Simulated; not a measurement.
Consider the ligand exchange at the Al–C bond: `O=[CH][AlH][OH]` + `FBS` → `[OH][AlH][S]BF` + `C=O`.

Isolated molecules relaxed with PBE0-D4/def2-TZVP; ΔE leaves out vibrations. CCSD(T)/CBS adds triple-zeta CCSD(T) − MP2 to the extrapolated MP2 energy (def2 sets, frozen cores). This one scheme is used for every species. DFT in def2-TZVPP. Each species was taken in one conformer, which may not be the lowest. Close contacts that the SMILES don't draw, and that count in the energies: F···Al 2.04 Å in `[OH][AlH][S]BF`.

(1) Is it downhill or uphill in electronic energy at CCSD(T)/CBS, and by how much? (Estimate.)

(2) What do these levels give: BHLYP-D4, CAM-B3LYP-D4, PBE, PBE0, LC-ωPBE, SCS-MP2/def2-TZVPP? (Estimate.)

Largest T1 diagnostic among the species: 0.015.

Results:

(1) The calculation gave: Downhill: ΔE = -1.53 eV.

(2) Computed: BHLYP-D4 -1.47, CAM-B3LYP-D4 -1.40, PBE -1.36, PBE0 -1.44, LC-ωPBE -1.47, SCS-MP2/def2-TZVPP -1.52 eV.

From r2SCAN to r2SCAN0 (25 % exact exchange), in def2-TZVPP and without D4, ΔE moves by −0.03 eV. In def2-TZVPP, CCSD(T) changes the Hartree–Fock value by −0.12 eV (the triples alone add −0.03 eV) and MP2 changes it by −0.21 eV. The D4 term adds −0.07 eV with B3LYP and −0.03 eV with PBE0; it sums over pairs of atoms, weighted by their polarisabilities, and B3LYP, whose exchange is more repulsive, gets the larger term.

B3LYP here is the variant with VWN-RPA as its local correlation; programs differ in this.

Wall-clock times of runs on species here (4 to 8 atoms): PBE0-D4/def2-TZVPP single point (4 runs), 0.35 to 4.5 s each; CAM-B3LYP-D4/def2-TZVPP single point (4 runs), 0.4 to 5.5 s each; PBE0-D4/def2-TZVP relaxation (4 runs), 3.8 to 62 s each; PBE0-D4/def2-TZVP vibrational analysis (4 runs), 4 s to 2.9 min each. They ran on 2 threads of Arm Neoverse V1 (where recorded). Some hosts were shared, so the times are rough. The program was a development build.
